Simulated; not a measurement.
`[CH3][GeH2][C](=O)O` + CH₃OH → `C[O][GeH2][CH3]` + `O=CO`  (ligand exchange at a Ge–C bond)

Program: an electronic-structure code. Geometries: PBE0-D4/def2-TZVP. ΔE: electronic, gas phase. CBS: MP2 limit from def2 TZ/QZ plus the TZ coupled-cluster correction, frozen cores. This one scheme is used for every species. Functionals use def2-TZVPP. B3LYP here is the variant with VWN-RPA as its local correlation; programs differ in this. For Ge outer-core shells are correlated without core-valence functions, which leaves a few kJ/mol of doubt a bond. Scalar relativity is left out up to krypton. One conformer a species, not always the lowest.

```tsv
level	ΔE (kcal/mol)	difference from CCSD(T)/CBS
PBE-D4	-9.4	1.8
r2SCAN-D4	-11.3	-0.1
B3LYP-D4	-11.4	-0.2
ωB97X-V	-11.7	-0.5
ωB97M-V	-11.0	0.2
PBE	-9.5	1.7
r2SCAN	-11.3	-0.1
PBE0	-10.3	0.9
HF/def2-TZVPP	-15.4	-4.2
MP2/def2-TZVPP	-12.2	-1.0
SCS-MP2/def2-TZVPP	-12.9	-1.7
CCSD/def2-TZVPP	-12.1	-0.9
SCS-MP2/def2-QZVPP	-12.8	-1.6
HF/CBS(def2)	-15.6	-4.4
MP2/CBS(def2)	-11.8	-0.6
CCSD/CBS(def2)	-11.7	-0.5
CCSD(T)/CBS	-11.2	0
```

Largest T1 diagnostic among the species: 0.016.

From PBE to PBE0 (25 % exact exchange), in def2-TZVPP and without D4, ΔE moves by −0.8 kcal/mol. In def2-TZVPP, CCSD(T) changes the Hartree–Fock value by +3.8 kcal/mol (the triples alone add +0.4 kcal/mol) and MP2 changes it by +3.2 kcal/mol.

CCSD(T)/CBS has its own doubt, a few kJ/mol and more with outer-core shells, so smaller differences from it don't rank the levels.

Wall times of runs on species here (5 to 12 atoms): PBE-D4/def2-TZVPP single point (4 runs), 1.4 to 2.9 s each on 2 to 4 threads; CCSD(T)/def2-QZVPP single point (2 runs), 87 s to 8 min each on 2 threads. They ran on various AMD EPYC, Arm Neoverse and Intel Xeon processors (where recorded). Some hosts were shared, and the program was a development build.
